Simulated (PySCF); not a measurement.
Several molecules and their computed UV-vis stick spectra, shuffled. Level of theory: TDDFT PBE0/def2-SVPD, vertical, gas phase, core orbitals frozen in the response in PySCF. Geometries: GFN2-xTB; one conformer of each isolated species. Triplets are in the Tamm–Dancoff approximation.

A. `C=CCCC(F)(F)F`
B. `NC(=O)[SiH3]`
C. `C#CC1=CC[C@@H](F)[S@@]1=O`
D. `O=S1(=O)[C@@H](F)C=C[C@@H]1F`

Lowest singlet levels (six at most, fewer where fewer were computed) with oscillator strengths:

1. 7.43 eV (f 0.034); 7.62 eV (f 0.456); 7.91 eV (f 0.003); 8.15 eV (f 0.000); 8.18 eV (f 0.011); 8.44 eV (f 0.019); T1 4.48 eV
2. 4.78 eV (f 0.002); 6.24 eV (f 0.002); 6.68 eV (f 0.068); 6.94 eV (f 0.163); 7.09 eV (f 0.006); 7.25 eV (f 0.045); T1 4.15 eV
3. 5.37 eV (f 0.035); 6.12 eV (f 0.025); 6.52 eV (f 0.027); 6.90 eV (f 0.006); 6.94 eV (f 0.007); 7.29 eV (f 0.030); T1 4.05 eV
4. 4.15 eV (f 0.001); 4.82 eV (f 0.001); 5.24 eV (f 0.097); 5.43 eV (f 0.113); 5.71 eV (f 0.003); 5.83 eV (f 0.005); T1 3.28 eV

**Question.** Which spectrum belongs to which structure?

**Answer.** 1 = A, 2 = B, 3 = D, 4 = C.
- A: S1 at 7.43 eV, HOMO→LUMO+1 (89%); Löwdin shares by element: HOMO carbon 82% or more (atoms not listed hold the other 18%); LUMO carbon 70% or more, hydrogen 13% or more (atoms not listed hold the other 18%); HOMO -7.89 and LUMO 0.01 eV.
- B: S1 at 4.78 eV, HOMO→LUMO (97%); S1 has the pattern of n→π* at C=O; HOMO -7.15 and LUMO -0.39 eV; point group Cs.
- C: S1 at 4.15 eV, HOMO→LUMO (97%); Löwdin shares by element: HOMO oxygen 51%, sulfur 29%, carbon 11% or more; LUMO carbon 74% or more (atoms not listed hold the other 26%); HOMO -7.18 and LUMO -1.70 eV.
- D: S1 at 5.37 eV, HOMO→LUMO (96%); Löwdin shares by element: HOMO oxygen 35%, carbon 24% or more (atoms not listed hold the other 41%); LUMO carbon 72% (atoms not listed hold the other 28%); HOMO -8.52 and LUMO -1.91 eV.

Time and hardware: 4 timed runs behind this (TDDFT PBE0/def2-SVPD; inputs of 9 to 15 atoms) took 7.7 s to 1.7 min of wall time each, on one thread of Arm Neoverse V1 or Intel Xeon at 2.7 GHz (where recorded). Some hosts were shared with other jobs, which can slow a run.
